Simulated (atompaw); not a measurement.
gold: PAW (atompaw) pseudisation with PBE, scalar-relativistic reference atom.

Au, PAW, made with atompaw 4.2.0.5 (PBE, scalar-relativistic). Core [Xe], reference 4f14 5d9.5 6s0 6p0 (charge +1.5). Waves: 6s (bound, empty): rc 1.95 bohr; 6s channel at -0.9 Ry: rc 1.95 bohr; 6p (bound, empty): rc 2.75 bohr; 6p channel at 4.2 Ry: rc 2.75 bohr; 5d (bound): rc 2.05 bohr; 5d channel at 1 Ry: rc 2.75 bohr; 4f (bound): rc 0.90 bohr; 4f channel at -4 Ry: rc 0.90 bohr. Local part: ultrasoft scheme with l = 4 at 0.5 Ry, radius 2.05 bohr. Core correction: smooth core density matched at 1.65 bohr. Augmentation charge: sinc compensation charge, radius 2.05 bohr; PAW radius 2.75 bohr; waves and projectors: custom polynom vanderbiltortho.

All-electron outer shells of the reference configuration (PBE, scalar-relativistic, ld1.x):

```tsv
shell	level (eV)	outermost node (bohr)	outermost maximum (bohr)
5s	-123.23	0.48	0.84
4f	-95.98	–	0.37
5p	-74.62	0.52	0.96
5d	-21.15	0.56	1.21
6s	-17.85	1.11	2.18
6p	-10.50	1.30	2.84
```

Q: Estimate the cutoffs (Ry, on a coarse ladder) from which the occupation-weighted sum of valence levels, in a spherical-Bessel basis at the reference potential, stays within 10 and 1 mRy of its value at 400 Ry.

A: over 300 Ry and over 300 Ry.

Q: Does the potential have ghost states?

A: Ghost state, extra bound levels that the all-electron valence spectrum of the same l lacks: s at -109.9 eV. A true bound ghost makes a file unfit for plane-wave use.

Q: Is the overlap operator S = 1 + Σ q|β⟩⟨β| positive definite (Bessel basis up to 400 Ry)?

A: Yes: its lowest eigenvalue is 0.10 (p channel).

Q: Which valence shell sets the plane-wave cutoff?

A: 4f: its level needs over 300 Ry to come within 1 mRy, against 35 Ry for 5d.

Run time: the atompaw run behind this needed 11 s of wall time on one thread (processor not recorded).
